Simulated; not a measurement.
Correlation energies from several functionals, in hartree. Species: As3+ [Ar] 3d10 4s2; Rg [Rn] 5f14 6d10 7s1; Li [He] 2s1; Rh9+ [Kr]. Calculated with a radial shooting solver on a logarithmic mesh with Libxc functionals: non-relativistic Kohn-Sham, PBE, spin-polarised, spherical densities, point nucleus. Every spin shell is full or empty, so the densities are truly spherical. Functionals are evaluated on that one density, not self-consistently.

functional     As3+       Rg         Li     Rh9+
PW92        -2.8167  -12.087   -0.15072  -3.6716
VWN5        -2.8299  -12.133   -0.15140  -3.6878
PZ          -2.8135  -12.103   -0.15009  -3.6716
PBE         -1.4765  -7.3495  -0.051003  -1.9258
PBEsol      -1.6920  -8.1628  -0.064390  -2.2004
AM05        -2.5990  -11.469   -0.13163  -3.4063
OP (B88)    -1.4460  -6.1180  -0.061891  -1.8433
TPSS        -1.4806  -7.3429  -0.049222  -1.9293
B95         -1.7979  -9.1889  -0.054075  -2.4277

Cost: 4 timed runs behind this needed 0.15 to 0.55 s of wall time each, on one thread (processor not recorded).
